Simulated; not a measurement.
Db1.5+, 103.5 electrons, occupied as 1s(up 1, down 0.5) 2s2 2p6 3s2 3p6 3d10 4s2 4p6 4d10 4f14 5s2 5p6 5d10 5f14 6s2 6p6 6d2 7s2 (fractional occupations, a model configuration). All-electron calculation, scalar-relativistic Kohn-Sham, PBE, spin-polarised, spherical densities, point nucleus; open shells are filled with parallel spins first (spin-orbit coupling, left out, can overturn this in heavy ions). Program: a radial shooting solver on a logarithmic mesh with Libxc functionals.

X-ray form factor f0, the Fourier transform of the density (f0(0) = 103.5):

| sin(theta)/lambda (1/angstrom) | f0 (electrons) |
|---|---|
| 0.05 | 102.303 |
| 0.1 | 99.100 |
| 0.15 | 94.726 |
| 0.2 | 89.912 |
| 0.25 | 85.059 |
| 0.3 | 80.337 |
| 0.4 | 71.576 |
| 0.5 | 63.987 |
| 0.6 | 57.635 |
| 0.8 | 47.962 |
| 1 | 41.045 |
| 1.25 | 34.680 |
| 1.5 | 29.693 |
| 2 | 21.841 |

The run behind this took 0.52 s (wall time) on one thread (processor not recorded).
